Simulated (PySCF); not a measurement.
A species of formula C9H10O has this rotational fingerprint, computed with PySCF, PBE0-D3(BJ)/def2-SVP geometry optimisation, gas phase:

* Rotational constants: A = 2236, B = 1107, C = 747.3 MHz
* Dipole components: |μa| = 3.52 D, |μb| = 1.04 D, |μc| = 0.00 D
* Inertial defect: -6.33 u·Å²
* κ: -0.52

Question: Which candidate fits, each taken in the one conformer that was computed?
A. `[CH2:1]=[CH:2][c:3]1[cH:4][cH:5][c:6]([CH2:7][OH:8])[cH:9][cH:10]1` with C1–C2–C3–C4 178°, C5–C6–C7–O8 -26°, C6–C7–O8–H -59°
B. `[CH3:1][c:2]1[cH:3][cH:4][cH:5][c:6]([CH:7]=[O:8])[c:9]1[CH3:10]` with C5–C6–C7–O8 0°
C. `[CH2:1]=[CH:2]/[CH:3]=[C:4](\[CH3:5])[c:6]1[cH:7][cH:8][cH:9][o:10]1` with C1–C2–C3–C4 180°, C3–C4–C6–C7 180°
D. `[CH3:1][CH2:2][c:3]1[cH:4][cH:5][c:6]([CH:7]=[O:8])[cH:9][cH:10]1` with C1–C2–C3–C4 -84°, C5–C6–C7–O8 0°
E. `[CH2:1]=[CH:2][c:3]1[cH:4][cH:5][c:6]([O:7][CH3:8])[cH:9][cH:10]1` with C1–C2–C3–C4 180°, C5–C6–O7–C8 180°

Answer: B. It is Cc1cccc(C=O)c1C, an asymmetric top, point group Cs. The candidates at the same level (rigid rotor, commonest isotopes):

| SMILES | A (MHz) | B (MHz) | C (MHz) | μa (D) | μb (D) | μc (D) | Δ (u·Å²) | point group | rotor |
| --- | --- | --- | --- | --- | --- | --- | --- | --- | --- |
| C=Cc1ccc(CO)cc1 | 4466 | 674.9 | 593.9 | 0.64 | 0.64 | 0.87 | -11.02 | C1 | near-prolate asymmetric top |
| C=C/C=C(\C)c1ccco1 | 3175 | 748.1 | 607.7 | 0.73 | 0.69 | 0.00 | -3.16 | Cs | asymmetric top |
| CCc1ccc(C=O)cc1 | 3981 | 688.7 | 621.2 | 3.46 | 1.38 | 0.16 | -47.24 | C1 | near-prolate asymmetric top |
| C=Cc1ccc(OC)cc1 | 4155 | 716.7 | 613.7 | 1.14 | 1.14 | 0.00 | -3.25 | Cs | near-prolate asymmetric top |
| Cc1cccc(C=O)c1C | 2236 | 1107 | 747.3 | 3.52 | 1.04 | 0.00 | -6.33 | Cs | asymmetric top |

`C=Cc1ccc(CO)cc1` has A 100 % too high; `C=C/C=C(\C)c1ccco1` has A 42 % too high; `CCc1ccc(C=O)cc1` has A 78 % too high; `C=Cc1ccc(OC)cc1` has A 86 % too high. In the right answer the mirror of this Cs structure is the ab plane, so μc vanishes by symmetry. No structure here is proved a minimum.

Run times: 5 timed runs behind this (PBE0-D3(BJ)/def2-SVP geometry optimisation; inputs of 20 atoms) took 89 s to 18 min of wall time each (median 1.8 min), on one thread of Arm Neoverse V1 or Arm Neoverse V2 (where recorded). Some hosts were shared with other jobs, which can slow a run.
